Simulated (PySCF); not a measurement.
Gas-phase reaction: CH₂FCF₃ + 2 C₂F₅ ⇌ 2 C₂HF₃ + 2 CF₄

Computed with PySCF and rigid-rotor harmonic-oscillator thermochemistry at 1 bar. † marks an energy on the PBE0/def2-TZVP geometry and frequencies; other levels use their own. 6-31G* has spherical d functions here. Open shells (unrestricted): C₂F₅ (multiplicity 2); the rest are closed-shell singlets. B3LYP is the form with VWN-RPA correlation. C₂F₅: computed as isolated molecules; such fragments, hydroxides, amides, oligomers or adducts are transient or little studied in the gas. The harmonic model lacks anharmonicity and excited electronic states, which grow with temperature; levels with a mode under 35 cm⁻¹ are left out. Internal rotation in CH₂FCF₃, C₂F₅ is treated as a harmonic vibration of one conformer, which makes the entropy rough.

ΔH° and ΔS° at 298 K: B3LYP/def2-TZVP† -160 kJ, 109 J/K; HF/6-31G* -49 kJ, 110 J/K; HF/def2-TZVP† -66 kJ, 109 J/K; M06-2X/def2-TZVP† -151 kJ, 109 J/K; PBE/def2-TZVP† -153 kJ, 109 J/K; PBE0/def2-SVP† -132 kJ, 109 J/K.

Q: With the heat capacities included, give log10 K (1 bar) at 500, 1200, 1400, 2000, 2500 K from B3LYP/def2-TZVP†, HF/6-31G*, HF/def2-TZVP†, M06-2X/def2-TZVP†, PBE/def2-TZVP†, PBE0/def2-SVP†.

A: 
| T (K) | B3LYP/def2-TZVP† | HF/6-31G* | HF/def2-TZVP† | M06-2X/def2-TZVP† | PBE/def2-TZVP† | PBE0/def2-SVP† |
|---|---|---|---|---|---|---|
| 500 | 22.3 | 10.8 | 12.5 | 21.5 | 21.6 | 19.5 |
| 1200 | 12.2 | 7.5 | 8.1 | 11.8 | 11.9 | 11.0 |
| 1400 | 11.1 | 7.1 | 7.6 | 10.8 | 10.9 | 10.1 |
| 2000 | 9.1 | 6.3 | 6.6 | 8.9 | 8.9 | 8.4 |
| 2500 | 8.1 | 5.9 | 6.1 | 7.9 | 7.9 | 7.5 |
